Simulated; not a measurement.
Task: Coulomb parameter of the 6d shell of neutral meitnerium in the model configuration [Rn] 5f14 6d8 7s1, as a second difference U = [E(n + 0.5) + E(n - 0.5) - 2 E(n)] / (0.5)^2 with all orbitals relaxed. "Bare": the charge of the atom changes with n. "Screened": the 7s shell takes up the change at fixed total charge, which measures U(6d,6d) + U(7s,7s) - 2 U(6d,7s). Method: Dirac Kohn-Sham, BLYP, spin-unpolarised, spherical densities, finite nucleus; open shells are shared between the two j in proportion to 2j + 1; Fermi nuclear charge, rms radius 6.02 fm (estimated from 0.836 A^(1/3) + 0.57 fm); computed with a radial shooting solver on a logarithmic mesh with Libxc functionals. Estimate both.

Result: U(bare) = 8.089 eV, U(screened by 7s) = 0.342 eV. The step up makes a negative ion, whose loosely bound charge lowers the bare value.

Timing: 5 timed runs behind this took 0.15 to 0.29 s of wall time each (median 0.15 s), on one thread (processor not recorded).
